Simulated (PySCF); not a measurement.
Molecule: SMILES C=C[SiH2]CCl, C₃H₇ClSi.

Bonds (- single, = double, # triple, : aromatic): C1=C2 1.338 Å, C2-Si3 1.865 Å, Si3-C4 1.897 Å, C4-Cl5 1.795 Å. C1 carries H6, H7; C2 carries H8; Si3 carries H9, H10; C4 carries H11, H12. H6 is cis to Si3; H7 is trans to Si3.

Geometry PBE0-D3(BJ)/def2-SVP throughout; GIAO in PySCF 2.14.0 with density-fitted response routines, gas phase, one conformer, non-relativistic; equivalent atoms averaged; functional PBE0.

**Question.** How do the absolute shieldings σ depend on the basis set? (a selection of nuclei; ppm; last column core-seconds on 1 thread of an Arm Neoverse V2, shared host)

**Answer.** 
| basis set | functions | C1 | C2 | C4 | Si3 | Cl5 | H8 | H6 | H9/H10 | H11/H12 | core-s |
| --- | --- | --- | --- | --- | --- | --- | --- | --- | --- | --- | --- |
| pcSseg-0 | 67 | 40.4 | 55.3 | 163.8 | 406.5 | 946.2 | 26.31 | 26.38 | 28.05 | 30.46 | 4.7 |
| 6-31G* | 92 | 59.9 | 70.6 | 166.2 | 431.7 | 936.6 | 25.51 | 25.73 | 27.33 | 29.36 | 7.1 |
| cc-pVDZ | 113 | 58.6 | 66.4 | 165.1 | 450.9 | 941.7 | 24.66 | 24.99 | 26.90 | 28.49 | 9.2 |
| def2-SVP | 113 | 56.0 | 64.1 | 165.0 | 445.9 | 956.2 | 24.82 | 25.21 | 26.95 | 28.72 | 8 |
| aug-cc-pVDZ | 186 | 58.4 | 63.3 | 163.2 | 449.9 | 936.9 | 24.44 | 24.95 | 26.78 | 28.35 | 20 |
| 6-311+G(2d,p) | 193 | 43.4 | 49.3 | 154.1 | 380.4 | 915.3 | 24.64 | 25.14 | 26.79 | 28.53 | 18 |
| def2-TZVP | 209 | 42.0 | 48.4 | 155.3 | 369.0 | 907.8 | 24.63 | 25.09 | 26.76 | 28.59 | 22 |
| cc-pVTZ | 256 | 43.3 | 50.3 | 155.5 | 392.4 | 928.5 | 24.46 | 24.92 | 26.81 | 28.37 | 32 |
| IGLO-III | 263 | 36.1 | 41.2 | 151.9 | 383.8 | 919.3 | 24.49 | 25.01 | 26.75 | 28.41 | 30 |

**Question.** Which nucleus among those listed moves most, in ppm?

**Answer.** Si3 (silicon bonded to 2 C, 2 H): from 369.0 ppm with def2-TZVP to 450.9 ppm with cc-pVDZ. The smallest spread is 1.31 ppm, at H9/H10. Proton shifts span only some 12 ppm, so a few tenths of a ppm matter as much there as several ppm in carbon.

**Question.** Taking the largest basis, IGLO-III (263 functions), as the yardstick, rank the others by their worst heavy-atom deviation.

**Answer.** 6-311+G(2d,p) 8.1 ppm (193 functions), cc-pVTZ 9.2 ppm (256 functions), def2-TZVP 14.7 ppm (209 functions), pcSseg-0 27.0 ppm (67 functions), 6-31G* 47.9 ppm (92 functions), def2-SVP 62.1 ppm (113 functions), aug-cc-pVDZ 66.2 ppm (186 functions), cc-pVDZ 67.2 ppm (113 functions).

A small basis that lands close on one nucleus may do so by chance; judge by the trend and by all nuclei.
